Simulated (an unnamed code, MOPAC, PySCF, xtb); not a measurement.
Torsion H4–C1–B2–Br3 in CH4BBr (SMILES CBBr); at each angle all else is relaxed with GFN2-xTB, and the levels are single points there.
Geometry at 0° (charge 0, multiplicity 1):
```xyz
7

C     -0.739    -0.075    -0.048
B      0.647     0.532     0.366
Br     1.424     1.915    -0.611
H     -1.184     0.378    -0.932
H     -1.457     0.013     0.769
H     -0.650    -1.147    -0.232
H      1.232     0.132     1.301
```

```tsv
level	energy at 60° less that at 0° (kcal/mol)	minus MP2/CBS(cc-pVTZ, cc-pVQZ) + ΔCCSD(T)/cc-pVTZ	cost
GFN-FF	-0.05	-0.42	-
PM3	0.02	-0.35	-
PM6	0.04	-0.33	-
PM7	0.13	-0.25	-
GFN1-xTB	0.24	-0.13	-
GFN2-xTB	0.07	-0.30	-
HF/3-21G	0.22	-0.15	-
HF/cc-pVDZ	0.35	-0.02	-
HF/cc-pVTZ	0.29	-0.08	-
BLYP/def2-TZVPP	0.49	0.11	×1
BLYP-D4/def2-TZVPP	0.45	0.07	×1
BP86/6-31G*	0.44	0.06	-
B3LYP/3-21G	0.43	0.06	-
B3LYP/6-31G*	0.42	0.04	-
PBE0/def2-TZVPP	0.39	0.01	×2
M06-2X/6-31G*	0.25	-0.12	-
MP2/cc-pVTZ	0.37	-0.01	-
SCS-MP2/cc-pVQZ	0.36	-0.02	-
CCSD(T)/cc-pVTZ	0.38	0.01	×20
MP2/CBS(cc-pVTZ, cc-pVQZ) + ΔCCSD(T)/cc-pVTZ	0.38	0.00	×20
```

 The comparison column counts from a level with limits of its own.

The rows run from -0.05 (GFN-FF) to 0.49 kcal/mol (BLYP/def2-TZVPP). In cc-pVTZ the value moves HF 0.29, MP2 0.37, CCSD(T) 0.38, a shift of 0.09 from HF to CCSD(T). The dispersion term adds -0.04 in BLYP-D4.

On the grid 0° to 120°, 60° is the highest and 0° the lowest point at MP2/CBS(cc-pVTZ, cc-pVQZ) + ΔCCSD(T)/cc-pVTZ.

Cores are frozen in the correlated methods. Filled d and f shells under p-block atoms count as core. CBS(a, b) extrapolates the correlation energy as X⁻³ and adds the Hartree–Fock energy of set b. Rows in 3-21G, 6-31G* carry no dispersion term and start afresh at each structure (6-31G* with six Cartesian d functions); the Pople sets are all-electron and without relativity. The state reached by PM3, PM6, PM7 isn't checked; PM7 holds dispersion and hydrogen-bond terms.

Run with the unnamed code with Gaussian orbitals; MOPAC for PM3, PM6, PM7 (differences of heats of formation); PySCF for 3-21G rows, 6-31G* rows, the dispersion terms; xtb for the GFN methods. Values without a source in brackets are computed.

Costs are rough ratios of core time to PBE/def2-TZVPP (about 2.3 s over the structures, on one shared machine); a dash marks a level with no comparable run of its own.
